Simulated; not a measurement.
Results of a calculation; reference values are marked as such.
The mendelevium ion Md3+, configuration [Rn] 5f12 (the NIST ground configuration). Level of theory: scalar-relativistic Kohn-Sham, RPBE, spin-polarised, spherical densities, finite nucleus; open shells are filled with parallel spins first (spin-orbit coupling, left out, can overturn this in heavy ions); Fermi nuclear charge, rms radius 5.89 fm (estimated from 0.836 A^(1/3) + 0.57 fm) (a radial shooting solver on a logarithmic mesh with Libxc functionals).

Unscreened Slater integrals over Kohn-Sham orbitals (hartree). They are taken over the spin-up orbitals. Empty in this configuration: 7s.

F0(5f,5f): 0.88527
F2(5f,5f): 0.43938
F4(5f,5f): 0.28718
F6(5f,5f): 0.21103
F0(5f,6p): 0.67716
F2(5f,6p): 0.29041
G2(5f,6p): 0.17973
G4(5f,6p): 0.13412
F0(5f,6s): 0.79191
G3(5f,6s): 0.23891
F0(5f,7s): 0.38936
G3(5f,7s): 0.023116
F0(6p,6p): 0.59147
F2(6p,6p): 0.32410
F0(6p,6s): 0.65012
G1(6p,6s): 0.39528
F0(6p,7s): 0.37207
G1(6p,7s): 0.044332
F0(6s,6s): 0.74055
F0(6s,7s): 0.38295
G0(6s,7s): 0.017461
F0(7s,7s): 0.31029

Derived for the open shells (J is the average intra-shell exchange parameter used in DFT+U). 5f: F4/F2 = 0.654, F6/F2 = 0.480, J = (286 F2 + 195 F4 + 250 F6)/6435 = 0.03643 hartree.

Cost: the run behind this took 0.44 s of wall time on one thread (processor not recorded).
